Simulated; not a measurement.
```yaml
crystal:
  periodic: [false, false, false]
  atoms:
    - {symbol: Na, position_ang: [2.364018, -5.117603, 0.272353]}
    - {symbol: C, position_ang: [-1.577143, 3.410112, -0.175378]}
    - {symbol: C, position_ang: [0.706860, 1.854279, -0.092120]}
    - {symbol: C, position_ang: [0.376642, -0.810885, 0.034892]}
    - {symbol: C, position_ang: [-1.870378, 0.664097, -0.039747]}
basis:
  gaussian: {orbitals: "6-31G*"}
magnetization: {spin_polarized: true, initial_magnetization: 1}
hamiltonian: {xc: {name: wPBEh}}
scf: {lower_state_search: light}
output: {forces: true}
```

```sh
$ dft run in.yaml --threads 4 --pin off --events-out ev --progress --plain --max-ram 3916MiB
```

Output, abridged:

```
Functional definition: wPBEh
738 factors; integrals over basis functions are off by at most 6.3e-4 eV
85 factors; integrals over basis functions are off by at most 4.3e-6 eV
mean field evaluation 1: about -8524.7670 eV, gradient 1.1e1 eV
mean field evaluation 2: about -8352.5256 eV, gradient 9.1e1 eV
mean field evaluation 4: about -8522.6973 eV, gradient 2.2e1 eV
mean field evaluation 8: about -8528.6460 eV, gradient 3.2e-1 eV
mean field evaluation 16: about -8528.9169 eV, gradient 6.3e-1 eV
mean field evaluation 32: about -8529.1493 eV, gradient 4.8e-1 eV
mean field evaluation 64: about -8528.9711 eV, gradient 5.9e-1 eV
mean field evaluation 96: about -8529.3443 eV, gradient 9.2e-8 eV
mean field evaluation 128: about -8529.3443 eV, gradient 6.0e-5 eV
mean field evaluation 160: about -8524.1856 eV, gradient 1.7e1 eV
mean field evaluation 192: about -8528.1726 eV, gradient 2.6e0 eV
mean field evaluation 224: about -8528.8439 eV, gradient 1.4e0 eV
mean field evaluation 256: about -8529.2314 eV, gradient 6.7e-4 eV
mean field -8529.34431780 eV, -313.4476222818 hartree, gradient 1.3e-7 eV, S^2 4.417727; 12 other end points of the search recorded, 0 dependent functions left out
reference -8529.34438260 eV, -313.4476246634 hartree; 18, 17 occupied and 61, 62 virtual orbitals, 738 factors
Total energy: -8529.34438260 eV, -313.4476246634 hartree
Atom 0 at     2.364018    -5.117603     0.272353 Å, force    -0.100708     0.201305    -0.010985 eV/Å
Atom 1 at    -1.577143     3.410112    -0.175378 Å, force     0.691774    -1.325026     0.067475 eV/Å
Atom 2 at     0.706860     1.854279    -0.092120 Å, force    -1.244320    -0.505433     0.020620 eV/Å
Atom 3 at     0.376642    -0.810885     0.034892 Å, force    -0.730549     1.298264    -0.062764 eV/Å
Atom 4 at    -1.870378     0.664097    -0.039747 Å, force     1.383803     0.330890    -0.014347 eV/Å
Dipole moment:     1.299027    -2.742592     0.147000 e Å
```

What is wrong with this run?

The coordinates are in bohr but typed as ångström. Self-consistency was reached. The result belongs to that input, not to the species as meant. The charge 0 doublet is spin-contaminated (final ⟨S²⟩ up to 4.42, 0.75 for a pure state).

Run time: the calculation behind this (5 atoms in its input) took 13 s of wall time on 4 threads of AMD EPYC 9R45. The host was shared, and the program was a development build.
